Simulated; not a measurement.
All-electron atom: K IV in [Ne] 3s2 3p3.75 4s0.25 (fractional occupations, a model configuration). Method: Dirac Kohn-Sham, SOGGA, spin-unpolarised, spherical densities, finite nucleus; open shells fill j = l - 1/2 first; Fermi nuclear charge, rms radius 3.4349 fm; computed with a radial shooting solver on a logarithmic mesh with Libxc functionals.

X-ray form factor f0, the Fourier transform of the density (f0(0) = 16):

| sin(theta)/lambda (1/angstrom) | f0 (electrons) |
|---|---|
| 0.05 | 15.745 |
| 0.1 | 15.049 |
| 0.15 | 14.072 |
| 0.2 | 12.974 |
| 0.25 | 11.872 |
| 0.3 | 10.841 |
| 0.4 | 9.150 |
| 0.5 | 7.973 |
| 0.6 | 7.153 |
| 0.8 | 5.928 |
| 1 | 4.822 |
| 1.25 | 3.609 |
| 1.5 | 2.711 |
| 2 | 1.749 |

The calculation behind this took 0.11 s (wall time) on one thread (processor not recorded).
